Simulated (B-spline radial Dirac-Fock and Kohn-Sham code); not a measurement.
X-ray scattering factor of Pd¹⁴⁺

System: palladium as Pd¹⁴⁺, [Ar] 3d10 4s2 4p2.

Model: Dirac-Fock orbitals of the configuration average with a finite nucleus. Program: a radial finite-basis atomic code. f₀ is the Fourier transform of the spherical electron density, S the Waller-Hartree incoherent function, and s = sin θ/λ.

```
s (Å⁻¹)      f₀       S
      0  32.000   0.000
    0.1  31.545   0.503
   0.11  31.451   0.605
   0.14  31.121   0.957
   0.16  30.863   1.227
   0.19  30.424   1.677
   0.23  29.751   2.340
   0.27  28.995   3.051
   0.32  27.962   3.970
   0.38  26.639   5.071
   0.46  24.820   6.475
   0.54  23.028   7.782
   0.65  20.714   9.440
   0.77  18.443  11.114
   0.92  15.951  13.045
   1.09  13.514  15.020
    1.3  11.013  17.159
   1.55   8.770  19.330
   1.84   7.069  21.398
   2.19   5.896  23.343
   2.61   5.072  25.087
   3.11   4.307  26.616
    3.7   3.467  27.919
```

f₀ starts at the number of electrons, 32, and has fallen to half at s ≈ 0.92 Å⁻¹. The sum of ⟨r²⟩ over the electrons is 6.284 bohr².

Values without a named source are computed, but for edge energies of neutral atoms, which are taken from tables.
